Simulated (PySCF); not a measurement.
Isomers of C6H12O: computed energies against enthalpies of formation

**Experimental background.**

From CRC Handbook of Chemistry and Physics, for the gas at 298.15 K: enthalpy of formation of `OC1CCCCC1` -286.2 kJ/mol; enthalpy of formation of `C=COCCCC` (butyl vinyl ether) -182.6 kJ/mol.

How close the calculation comes is told at the end.

Differences of these values give the isomerisation enthalpies. Geometries: GFN2-xTB; runs in PySCF, gas phase, with a dispersion term only where the level names one. Total electronic energies (Eh):

```csv
SMILES,PBE0/pcSseg-1
OC1CCCCC1,-310.69074
C=COCCCC,-310.64738
```

Zero-point and thermal terms are left out, so the computed numbers are electronic energies.

## Comparison

Relative to `OC1CCCCC1`, the lowest by measurement, in kJ/mol (measured: enthalpies at 298.15 K; computed: electronic energies):

```
   SMILES  measured  PBE0/pcSseg-1
OC1CCCCC1       0.0            0.0
 C=COCCCC     103.6          113.9
```

Measured values: -286.2 kJ/mol (298.15 K; CRC Handbook of Chemistry and Physics) for the first row; the others come from the same table. Unsigned miss: PBE0/pcSseg-1 10.3 kJ/mol. One conformer stands for `OC1CCCCC1` and `C=COCCCC`, not necessarily the lowest, while the measurement averages over conformers. Where a level misses, the cause wasn't examined.

Timing: of two timed runs behind this (PBE0/pcSseg-1 NMR shielding; inputs of 19 atoms), the shorter needed 23 s of wall time and the longer 29 s, on one thread (processor not recorded).
